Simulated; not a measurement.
A set of 12 reactions (redistribution), with CCSD(T)/CBS values in kJ/mol:

```
                                                                                                                   reaction      ΔE
                              `CC(C)[O][AlH][O]C(C)C` + `C[O][In]([F])[SH]` → `CC(C)[O][AlH][F]` + `C[O][In]([SH])[O]C(C)C`   -28.8
                                                                   `C[Si](N)(Cl)Br` + `BBC=N` → `C[SiH](N)Cl` + `BBC(=N)Br`   127.0
                                                    `N[SiH2]/C=C/[SiH3]` + `FC#C[TeH]` → `F[SiH2]/C=C/[SiH3]` + `NC#C[TeH]`  -176.4
                                                                    `CB[Se]C` + `B[CH2][AlH2]` → `CB[CH2][AlH2]` + `B[Se]C`    -1.1
                                          `C=C[SiH2]N[SiH3]` + `O[SiH](O)[SiH2]F` → `C=C[SiH2][SiH](O)O` + `F[SiH2]N[SiH3]`   -28.9
                                            `F[SiH2][S][GeH3]` + `F[SiH2][AlH][Cl]` → `[Cl][AlH][GeH3]` + `F[SiH2]S[SiH2]F`   -59.9
                    `C=[CH][GeH]([Cl])[Cl]` + `[NH2][Hf]([F])([F])[F]` → `C=[CH][GeH]([NH2])[Cl]` + `[F][Hf]([F])([F])[Cl]`   -37.3
                                          `F[CH2][AlH][GaH2]` + `[SiH3]O[SiH2]S` → `S[SiH2][GaH2]` + `F[CH2][AlH][O][SiH3]`   -37.1
                                                                    `OCO[SiH2][SiH3]` + `CNBS` → `[SiH3]NBS` + `C[SiH2]OCO`  -138.4
                                                         `C=N[SiH](N)F` + `F/C=C/[SiH3]` → `C=N[SiH2]F` + `N/C(F)=C/[SiH3]`    98.8
`CC1=CC(C)=[O+][Al-]([OH])([OH])[O]1` + `[OH][Al]([F])[SeH]` → `[OH][Al]([OH])[SeH]` + `CC1=CC(C)=[O+][Al-]([OH])([F])[O]1`    -8.6
                                                    `[SiH3][AsH][SiH3]` + `OCB[SiH2]F` → `F[SiH2]BC[SiH3]` + `O[AsH][SiH3]`   -41.9
```

Program: an electronic-structure code. Geometries: PBE0-D4/def2-TZVP. ΔE: electronic, gas phase. CCSD(T)/CBS is the MP2 limit (def2-TZVPP, def2-QZVPP) plus CCSD(T) − MP2 in def2-TZVPP, frozen cores. This one scheme is used for every species. Double bonds are as drawn, so ΔE can hold a change between cis and trans. DFT in def2-TZVPP. B3LYP here is the variant with VWN-RPA as its local correlation; programs differ in this. def2 core potentials past Kr. For As, Br, Ga, Ge, Hf, In, Se, Te outer-core shells are correlated without core-valence functions, which leaves a few kJ/mol of doubt a bond. Scalar relativity is left out up to krypton. One conformer a species, not always the lowest. Close contacts that the SMILES don't draw, and that count in the energies: Br···B 2.61 Å in `BBC(=N)Br`; H···B 1.47 Å in `OCB[SiH2]F`.

(1) Give the mean, mean absolute and largest difference (level minus CCSD(T)/CBS, kJ/mol) for: PBE-D4, B3LYP-D4, ωB97X-V, ωB97M-V, PBE, r2SCAN, B3LYP, HF/def2-TZVPP, MP2/def2-TZVPP, CCSD/def2-TZVPP, CCSD(T)/def2-TZVPP, MP2/def2-QZVPP, SCS-MP2/def2-QZVPP, MP2/CBS(def2). (Best estimate.)

The largest T1 diagnostic in the set is 0.016, for `C[O][In]([F])[SH]` (customary mark 0.02).

CCSD(T)/CBS is a level of theory with its own doubt, and the functionals carry their triple-zeta basis error, so these figures describe this set and don't rank the functionals.

## Answers

(1) Computed: 
| level | mean | mean absolute | largest |
| --- | --- | --- | --- |
| PBE-D4 | 2.1 | 9.4 | 25.9 |
| B3LYP-D4 | 0.7 | 4.3 | -11.7 |
| ωB97X-V | 1.5 | 3.7 | 11.7 |
| ωB97M-V | 0.4 | 2.8 | 10.2 |
| PBE | 2.2 | 9.5 | 26.5 |
| r2SCAN | -0.9 | 5.2 | -16.1 |
| B3LYP | 0.9 | 5.3 | 15.0 |
| HF/def2-TZVPP | 2.1 | 10.1 | 26.1 |
| MP2/def2-TZVPP | -2.7 | 2.9 | -10.9 |
| CCSD/def2-TZVPP | 0.2 | 1.6 | -5.3 |
| CCSD(T)/def2-TZVPP | -0.5 | 2.0 | -6.6 |
| MP2/def2-QZVPP | -2.5 | 2.7 | -11.9 |
| SCS-MP2/def2-QZVPP | -1.4 | 2.6 | -10.4 |
| MP2/CBS(def2) | -2.2 | 2.8 | -12.2 |

Wall times of runs on species here (5 to 24 atoms): PBE-D4/def2-TZVPP single point (48 runs), 1.1 to 6 s each on 2 to 4 threads, plus one NVIDIA H100 GPU for 6 of the runs; B3LYP-D4/def2-TZVPP single point (48 runs), 1.9 to 7.5 s each on 2 to 4 threads, plus one NVIDIA H100 GPU for 6 of the runs; B97M-V/def2-TZVPP single point (42 runs), 3 to 15 s each on 2 to 4 threads, plus one NVIDIA H100 GPU for 5 of the runs; CCSD(T)/def2-QZVPP single point (2 runs), 13 to 18 s each on one NVIDIA H100 GPU, with 2 threads; PBE0-D4/def2-TZVP relaxation (48 runs), 8.5 s to 2.4 min each on 2 to 4 threads, plus one NVIDIA H100 GPU for 8 of the runs; PBE0-D4/def2-TZVP vibrational analysis (38 runs), 42 s to 3.8 min each on 2 to 4 threads, plus one NVIDIA H100 GPU for 3 of the runs. They ran on various AMD EPYC, Arm Neoverse and Intel Xeon processors (where recorded). Some hosts and some GPUs were shared, so the times are rough. The program was a development build.
